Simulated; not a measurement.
Cm4+, configuration [Rn] 5f6 (the NIST ground configuration). Method: scalar-relativistic Kohn-Sham, PBE, spin-polarised, spherical densities, point nucleus; open shells are filled with parallel spins first (spin-orbit coupling, left out, can overturn this in heavy ions); computed with a radial shooting solver on a logarithmic mesh with Libxc functionals.

Local quantities along the radius. ELF = 1/(1 + alpha^2) is the electron localisation function; alpha = (tau - tau_W)/tau_unif compares the Pauli kinetic energy density with that of the uniform gas (summed over spins). tau is taken from the large components.

r (bohr),ELF,alpha
0.0005226,1.000,0.01515
0.0006971,1.000,0.01689
0.0009372,1.000,0.01934
0.00125,0.999,0.02272
0.001681,0.999,0.02788
0.002241,0.999,0.03575
0.003014,0.998,0.04924
0.004019,0.995,0.07286
0.005404,0.986,0.1207
0.007208,0.953,0.2213
0.009613,0.832,0.4497
0.01292,0.536,0.9309
0.01724,0.339,1.395
0.02318,0.437,1.135
0.03091,0.678,0.6899
0.04156,0.736,0.5989
0.05543,0.514,0.9731
0.07452,0.359,1.337
0.0994,0.617,0.7876
0.1326,0.669,0.7029
0.1782,0.330,1.426
0.2377,0.538,0.9272
0.3196,0.706,0.6456
0.4263,0.382,1.272
0.5731,0.463,1.076
0.7644,0.627,0.7719
1.028,0.433,1.145
1.371,0.533,0.9355
1.828,0.590,0.8332
2.458,0.277,1.614
3.278,0.022,6.622
4.408,0.000,71.67

On this mesh the ELF has minima near r = 0.017, 0.075, 0.18, 0.49, 1.0 bohr, which separate the shells, and maxima near 0.036 (0.74), 0.11 (0.70), 0.32 (0.71), 0.76 (0.63), 1.6 (0.60).

The calculation behind this took 0.55 s of wall time on one thread of Intel Xeon Platinum 8259CL. The host was shared with other jobs, which can slow a run.
